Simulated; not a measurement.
Species: Cm IV. Configuration: [Rn] 5f7 (the NIST ground configuration). All-electron calculation, Dirac Kohn-Sham, PBE, spin-unpolarised, spherical densities, finite nucleus; open shells are shared between the two j in proportion to 2j + 1; Fermi nuclear charge, rms radius 5.8153 fm. Program: a radial shooting solver on a logarithmic mesh with Libxc functionals.

Normalised radial functions P(r) = r R(r) (large component), r in bohr:

r           5d5/2    6s1/2
0.001256   0.0000   0.0888
0.001689   0.0001   0.1039
0.002271   0.0002   0.1189
0.003029   0.0004   0.1317
0.004072   0.0010   0.1399
0.005475   0.0023   0.1385
0.007361   0.0051   0.1217
0.009818   0.0109   0.0844
0.0132     0.0232   0.0205
0.01775    0.0478  -0.0658
0.02367    0.0921  -0.1530
0.03182    0.1694  -0.2072
0.04279    0.2848  -0.1727
0.05753    0.4214  -0.0199
0.07673    0.5137   0.1880
0.1032     0.4510   0.2925
0.1387     0.1257   0.1134
0.1865    -0.3876  -0.2596
0.2487    -0.7236  -0.3934
0.3344    -0.4849   0.0024
0.4496     0.3299   0.5271
0.6044     1.1150   0.4149
0.8061     1.2705  -0.3388
1.084      0.8585  -0.9791
1.457      0.3669  -0.9544
1.944      0.1006  -0.5384
2.613      0.0150  -0.1761
3.513      0.0011  -0.0313
4.723      0.0000  -0.0025

5d5/2: eigenvalue -139.97 eV, 2 radial nodes at r = 0.150, 0.404 bohr, <r> = 0.817 bohr, 90 % of the charge inside 1.19 bohr. 6s1/2: eigenvalue -79.512 eV, 5 radial nodes at r = 0.0142, 0.0592, 0.152, 0.334, 0.718 bohr, <r> = 1.34 bohr, 90 % of the charge inside 1.91 bohr.

The calculation behind this took 0.21 s (wall time) on one thread (processor not recorded).
